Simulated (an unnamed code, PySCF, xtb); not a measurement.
Energy difference 2 R1 + R2 + R3 + 2 R4 → 5 P1 + P2, each structure at its B3LYP-D3(BJ)/def2-SVP stationary point, reached from a drawn start (curvature not checked).
R1, CH4 (SMILES C) (charge 0, multiplicity 1):
```xyz
5

C      0.000     0.000     0.000
H      0.635     0.635     0.635
H     -0.635    -0.635     0.635
H      0.635    -0.635    -0.635
H     -0.635     0.635    -0.635
```
P1: H2 (SMILES [H][H]), charge 0, multiplicity 1.
R2: H2O (SMILES O), charge 0, multiplicity 1.
R3: HCl (SMILES Cl), charge 0, multiplicity 1.
R4: SiH4 (SMILES [SiH4]), charge 0, multiplicity 1.
P2: C2H9ClOSi2 (SMILES C[Si](C)(Cl)O[SiH3]), charge 0, multiplicity 1.

P less R. No zero-point or thermal terms. One arrangement of each flexible species, with no search for the lowest.

Cores are frozen in the correlated methods. CBS: X⁻³ extrapolation of the correlation energy, Hartree–Fock from the larger set.

Programs: unnamed code (Gaussian basis) for Hartree–Fock, density functionals and correlated methods; PySCF for the D3/D4 terms; xtb for the GFN methods. All values are computed, each at the level named.

The comparison value is -209.1 kJ/mol (MP2/CBS(cc-pV(T+d)Z, cc-pV(Q+d)Z) + ΔCCSD(T)/cc-pV(T+d)Z). It is a level with limits of its own, not the exact answer.

Task: Order these levels by how close they come to the comparison value for the reaction energy, closest first: PBE-D4/def2-TZVPP, BLYP-D4/def2-TZVPP, PBE/def2-TZVPP, GFN2-xTB, HF/cc-pV(T+d)Z. Give each level's value less the comparison value.

Result: BLYP-D4/def2-TZVPP (-3.3 kJ/mol), PBE-D4/def2-TZVPP (11.9 kJ/mol), PBE/def2-TZVPP (38.0 kJ/mol), HF/cc-pV(T+d)Z (69.1 kJ/mol), GFN2-xTB (206.8 kJ/mol)

The unnamed code is a quantum-chemistry and plane-wave program.
